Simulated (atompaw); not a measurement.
PBEsol PAW (atompaw) dataset for copper, scalar-relativistic all-electron reference.

The input file (atompaw 4.2.0.5):

```
Cu 29
GGA-PBESOL scalarrelativistic loggrid 1500 logderivrange -3 5 201
4 4 3 0 0 0
4 0 0.5
4 1 0
0 0 0
c
c
c
v
c
c
v
v
2
2.75 2.10 2.10 2.40
y
-0.25
n
y
0.3
n
y
-0.15
n
custom polynom vanderbiltortho sinc
3 0 ultrasoft
2.75
2.75
2.75
2.75
0.75
0.75
PWSCFOUT
UPFDX 0.0125d0 UPFXMIN -7.d0 UPFZMESH 29.d0
END
```

Command:

```bash
atompaw < Cu.input > Cu.log
```

Resulting log (summary file):

```
Completed calculations for Cu (AE)

 Exchange-correlation type: GGA, Perdew-Burke-Ernzerhof modified (PBEsol)

 Radial integration grid is logarithmic
 r0 =   2.8831811E-04 h =   8.3612251E-03   n =      1500 rmax =   8.0000000E+01

 Scalar relativistic calculation

 AEatom converged in  31 iterations
   nz     =  29.00
   delta  =       8.459339983608E-17

 All Electron Orbital energies:
  n  l      occupancy      energy
  1  0      2.0000000E+00 -6.5024636E+02
  2  0      2.0000000E+00 -7.8305678E+01
  3  0      2.0000000E+00 -8.7079061E+00
  4  0      5.0000000E-01 -5.9252685E-01
  2  1      6.0000000E+00 -6.7647419E+01
  3  1      6.0000000E+00 -5.5923781E+00
  4  1      0.0000000E+00 -2.4448943E-01
  3  2      1.0000000E+01 -6.7212333E-01

 Total energy
   Total                    :    -3306.74902544968154

 ---
 Completed calculations for Cu (SC)

 Exchange-correlation type: GGA, Perdew-Burke-Ernzerhof modified (PBEsol)

 Radial integration grid is logarithmic
 r0 =   2.8831811E-04 h =   8.3612251E-03   n =      1500 rmax =   8.0000000E+01

 Scalar relativistic calculation

 SCatom converged in   1 iterations
   nz     =  29.00
   delta  =       4.816258383200E-17

 Valence Electron Orbital energies:
  n  l      occupancy      energy
   4  0      5.0000000E-01 -5.9252685E-01
   4  1      0.0000000E+00 -2.4448943E-01
   3  2      1.0000000E+01 -6.7212333E-01

 Total energy
   Total                    :    -3306.74902545435816
   Valence                  :     -210.02845341052952

 PAW parameters:
       lmax =            2
         rc =    2.7520656460152946
        irc =         1097
   rc_shape =    2.1059368596544217
    rc_vloc =    2.1059368596544217
    rc_core =    2.4074237114650159
   Vloc: Non norm-conserving form with l= 3;e=   0.0000E+00
   Projector type: polynomial pseudization + Vanderbilt ortho.
   Sinc^2 compensation charge shape zeroed at   2.1059E+00

 Number of basis functions     6
 No.   n  nodes  l      Energy         Cp coeff         Occ
  1    4    3    0   -0.5925269E+00  0.1855240E+04  0.5000000E+00
  2  999    4    0   -0.2500000E+00  0.2667569E+03  0.0000000E+00
  3    4    2    1   -0.2444894E+00  0.3203035E+04  0.0000000E+00
  4  999    3    1    0.3000000E+00  0.3129793E+03  0.0000000E+00
  5    3    0    2   -0.6721233E+00 -0.3272639E+03  0.1000000E+02
  6  999    1    2   -0.1500000E+00 -0.3019740E+03  0.0000000E+00

 Eigenvalues of overlap operator (in the basis of projectors):
    1        1.35464077E-02
    2        6.59562520E-01
    3        8.97125440E-01
    4        1.05267976E+03
    5        2.30901757E+03
    6        4.07227029E+04

 Orbital leakage outside PAW augmentation regions
   orb  is_core?  %out_of_sphere
   1 0    T           0.00
   2 0    T           0.00
   3 0    T           0.00
   4 0    F          42.63
   2 1    T           0.00
   3 1    T           0.01
   4 1    F          74.32
   3 2    F           2.53

 Summary of PAW energies
   Total valence energy     :   -210.02845519592859
   Smooth energy            :    102.25845904915231
   One center               :   -312.28691424508088
   Smooth kinetic           :    125.93693784525621
   Vloc energy              :    -11.97291250981693
   Smooth exch-corr         :    -13.17395275258726
   One-center xc            :   -118.97940999295840
```

The run took about 2.5 s on one core of a shared server CPU.
